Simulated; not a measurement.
`[CH3][SbH][CH2]N` + NH₃ → `[CH3][SbH][NH2]` + CH₃NH₂  (ligand exchange at the Sb–C bond)

Gas-phase electronic energies from the program, PBE0-D4/def2-TZVP geometries. CCSD(T)/CBS adds triple-zeta CCSD(T) − MP2 to the extrapolated MP2 energy (def2 sets, frozen cores). This one scheme is used for every species. Functionals use def2-TZVPP. B3LYP here is the variant with VWN-RPA as its local correlation; programs differ in this. Elements past krypton have def2 core potentials. For Sb outer-core shells are correlated without core-valence functions, which leaves a few kJ/mol of doubt a bond. One conformer a species, not always the lowest.

`[CH3][SbH][CH2]N`:

```xyz
12

C     1.154    1.307   -0.535
Sb    0.172    0.902    1.345
C    -1.292   -0.510    0.491
N    -0.843   -1.481   -0.475
H     2.115    1.784   -0.344
H     0.535    1.988   -1.121
H     1.319    0.386   -1.094
H     1.248   -0.371    1.756
H    -2.083    0.102    0.051
H    -1.737   -1.023    1.347
H    -0.498   -1.036   -1.316
H    -0.090   -2.048   -0.105
```

NH₃:

Cartesian coordinates in Å:
```
N -0.073 0.200 -0.185
H -0.323 -0.724 -0.514
H 0.925 0.194 -0.012
H -0.529 0.330 0.710
```

`[CH3][SbH][NH2]`:

Z-matrix (Å, degrees):
```
C
Sb 1 2.149
H 1 1.091 2 109.8
H 1 1.090 2 108.6 3 119.6
H 1 1.090 2 110.1 3 -120.6
N 2 2.038 1 93.9 3 166.5
H 2 1.726 1 92.6 3 67.6
H 6 1.012 2 113.9 1 -70.2
H 6 1.012 2 111.8 1 167.1
```

CH₃NH₂:

```xyz
7

C    -0.132   -0.259   -0.488
N    -0.031    0.611    0.671
H     0.566   -1.109   -0.501
H     0.039    0.325   -1.395
H    -1.146   -0.659   -0.554
H     0.900    1.001    0.744
H    -0.196    0.090    1.523
```

(1) Is it downhill or uphill in electronic energy at CCSD(T)/CBS, and by how much? (Best estimate.)

(2) What do these levels give: r2SCAN-D4, B3LYP-D4, HF/def2-TZVPP, CCSD/def2-TZVPP, HF/CBS(def2), CCSD/CBS(def2)? (Estimate.)

Largest T1 diagnostic among the species: 0.012.

## Answers

(1) Computed: Downhill: ΔE = -0.07 eV.

(2) Computed: r2SCAN-D4 -0.07, B3LYP-D4 -0.09, HF/def2-TZVPP -0.30, CCSD/def2-TZVPP -0.11, HF/CBS(def2) -0.32, CCSD/CBS(def2) -0.11 eV.

In def2-TZVPP, CCSD(T) changes the Hartree–Fock value by +0.22 eV (the triples alone add +0.04 eV) and MP2 changes it by +0.25 eV. The D4 term adds +0.07 eV with B3LYP and +0.04 eV with PBE0; it sums over pairs of atoms, weighted by their polarisabilities, and B3LYP, whose exchange is more repulsive, gets the larger term.

Wall times of runs on species here (4 to 12 atoms): PBE0-D4/def2-TZVPP single point (4 runs), 0.46 to 3.3 s each on 2 to 4 threads; B3LYP-D4/def2-TZVPP single point (4 runs), 0.83 to 5.5 s each on 2 to 4 threads; r2SCAN-D4/def2-TZVPP single point (4 runs), 1.4 to 6 s each on 2 to 4 threads; PBE0-D4/def2-TZVP relaxation (4 runs), 2.4 to 39 s each on 2 to 4 threads; PBE0-D4/def2-TZVP vibrational analysis (3 runs), 7.5 s to 2.1 min each on 2 threads; CCSD(T)/def2-TZVPP single point (4 runs), 1.6 s to 4.7 min each on 2 to 4 threads. They ran on AMD EPYC 7R13 or Arm Neoverse V1 (where recorded). Some hosts were shared, and the program was a development build.
